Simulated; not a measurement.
Spin states of [ClGe]+, started from a rough xTB geometry. Each multiplicity (1, 3) was relaxed separately, from its own r2SCANh/def2-TZVP geometry; that of the singlet:

```xyz
2

Cl     0.0541    -0.0256    -1.0260
Ge    -0.0541     0.0256     1.0260
```

Charge 1. Energies are electronic, without zero-point terms. Only these multiplicities were tried. The multiplicity alone is fixed; the spatial state is the one that the search reached.

Task: What spin state does frozen-core CCSD(T)/def2-TZVP (restricted for the singlet, unrestricted otherwise) prefer here?

Result: Singlet < triplet. The singlet lies lowest; the triplet follows 91.6 kcal/mol above it.

```
state    ΔE (kcal/mol)  <S²> of the reference  point group     bonding  Hessian
-------  -------------  ---------------------  -----------  ----------  -------
singlet            0.0                   0.00          C∞v  same bonds  minimum
triplet           91.6                   2.03          C∞v  same bonds  minimum
```

- singlet: Bond lengths (Å): Cl1–Ge2 2.063.
- triplet: Bonds (Å): Cl1–Ge2 2.126.
